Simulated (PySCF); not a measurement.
The aim was a calculation of C2H4O2, triplet, geometry from GFN2-xTB (a higher spin typed on purpose: for a closed-shell molecule this is an excited state) with CASSCF(8,7)/6-31G* in PySCF.

The PySCF input:
```python
from pyscf import gto, scf, mcscf
import numpy

mol = gto.M(
    atom='''
C    -1.405590   -0.232525    0.364882
O    -0.144288   -0.853895    0.156374
C     0.928287   -0.022528   -0.010889
O     0.984917    1.050550   -0.707067
H    -1.568620    0.542975   -0.388752
H    -2.146079   -1.026579    0.281317
H    -1.468363    0.216592    1.361907
H     1.321849    0.224088    1.027117
''',
    basis='6-31g*',
    charge=0,
    spin=2,
    verbose=4,
)

mf = scf.ROHF(mol)
mf.kernel()
mc = mcscf.CASSCF(mf, 65, 8)
mc.fix_spin_(ss=2.0)
mc.kernel()
occ = numpy.linalg.eigvalsh(mc.fcisolver.make_rdm1(mc.ci, mc.ncas, mc.nelecas))[::-1]
ss = mc.fcisolver.spin_square(mc.ci, mc.ncas, mc.nelecas)[0]
print('natural occupations', occ.round(4), ' <S^2>', round(ss, 4))
```

The log (banner, timings and long lists left out):

```
  HOMO = -0.0678855495229844  LUMO = 0.179102056427026  gap/eV = 6.72088
cycle= 2 E= -227.412329827719  delta_E= -0.0126  |g|= 0.87  |ddm|= 0.968
  HOMO = -0.0742388946311743  LUMO = 0.22065089820547  gap/eV = 8.02436
cycle= 3 E= -227.588907209281  delta_E= -0.177  |g|= 0.125  |ddm|= 0.566
  HOMO = -0.0720057676504644  LUMO = 0.241207465076771  gap/eV = 8.52297
cycle= 4 E= -227.617810901375  delta_E= -0.0289  |g|= 0.169  |ddm|= 0.271
  HOMO = -0.0755660349135088  LUMO = 0.24565850087853  gap/eV = 8.74096
cycle= 5 E= -227.633745531039  delta_E= -0.0159  |g|= 0.119  |ddm|= 0.149
  HOMO = -0.0744273791453955  LUMO = 0.245006054784889  gap/eV = 8.69223
cycle= 6 E= -227.644375588948  delta_E= -0.0106  |g|= 0.068  |ddm|= 0.145
  HOMO = -0.0769063337812037  LUMO = 0.2483961154506  gap/eV = 8.85193
cycle= 7 E= -227.647935794079  delta_E= -0.00356  |g|= 0.0152  |ddm|= 0.121
  HOMO = -0.0762061270966252  LUMO = 0.248142751981792  gap/eV = 8.82598
cycle= 8 E= -227.648041792388  delta_E= -0.000106  |g|= 0.0101  |ddm|= 0.0264
  HOMO = -0.0766522384659472  LUMO = 0.248534600217849  gap/eV = 8.84878
cycle= 9 E= -227.648243607309  delta_E= -0.000202  |g|= 0.00708  |ddm|= 0.0405
  HOMO = -0.0767148869341212  LUMO = 0.248465391238837  gap/eV = 8.84861
cycle= 10 E= -227.648326047317  delta_E= -8.24e-05  |g|= 0.00355  |ddm|= 0.0182
  HOMO = -0.0763833889395822  LUMO = 0.24853670570014  gap/eV = 8.84153
cycle= 11 E= -227.648387612583  delta_E= -6.16e-05  |g|= 0.00219  |ddm|= 0.0136
  HOMO = -0.0763702194536817  LUMO = 0.248609306008559  gap/eV = 8.84314
cycle= 12 E= -227.648424040856  delta_E= -3.64e-05  |g|= 0.00172  |ddm|= 0.0109
  HOMO = -0.0762726609711759  LUMO = 0.248646160747449  gap/eV = 8.84149
cycle= 13 E= -227.648454853697  delta_E= -3.08e-05  |g|= 0.00125  |ddm|= 0.012
  HOMO = -0.0761905068609305  LUMO = 0.248728313158716  gap/eV = 8.84149
cycle= 14 E= -227.64847681801  delta_E= -2.2e-05  |g|= 0.000741  |ddm|= 0.0134
  HOMO = -0.0761798680867769  LUMO = 0.248768216519077  gap/eV = 8.84229
cycle= 15 E= -227.648484972953  delta_E= -8.15e-06  |g|= 0.000293  |ddm|= 0.0112
  HOMO = -0.0761422988514298  LUMO = 0.248787642573312  gap/eV = 8.84179
cycle= 16 E= -227.648485558063  delta_E= -5.85e-07  |g|= 0.000165  |ddm|= 0.00256
  HOMO = -0.0761315909189602  LUMO = 0.248792001625876  gap/eV = 8.84162
cycle= 17 E= -227.648485646816  delta_E= -8.88e-08  |g|= 5.63e-05  |ddm|= 0.00123
  HOMO = -0.0761337041413674  LUMO = 0.248793023379657  gap/eV = 8.84171
cycle= 18 E= -227.648485650441  delta_E= -3.63e-09  |g|= 1.45e-05  |ddm|= 0.00015
  HOMO = -0.076134261615302  LUMO = 0.24879287621079  gap/eV = 8.84172
cycle= 19 E= -227.648485650758  delta_E= -3.16e-10  |g|= 7.47e-06  |ddm|= 4.01e-05
  HOMO = -0.0761334913231413  LUMO = 0.248792917682925  gap/eV = 8.84170
Extra cycle  E= -227.648485650797  delta_E= -3.9e-11  |g|= 5.43e-06  |ddm|= 1.82e-05
converged SCF energy = -227.648485650797
Traceback (most recent call last):
  File "input.py", line 25, in <module>
  File "site-packages/pyscf/mcscf/mc1step.py", line 870, in kernel
  File "site-packages/pyscf/mcscf/casci.py", line 878, in check_sanity
AssertionError
```

**Question.** Why isn't this the intended calculation, and what should change?

**Answer.** The active space reaches past the basis. The run stops with an error: `AssertionError`. Mend: 7 orbitals.
```diff
 mf.kernel()
-mc = mcscf.CASSCF(mf, 65, 8)
+mc = mcscf.CASSCF(mf, 7, 8)
 mc.fix_spin_(ss=2.0)
```
The mended run converges to -227.69911 Eh.
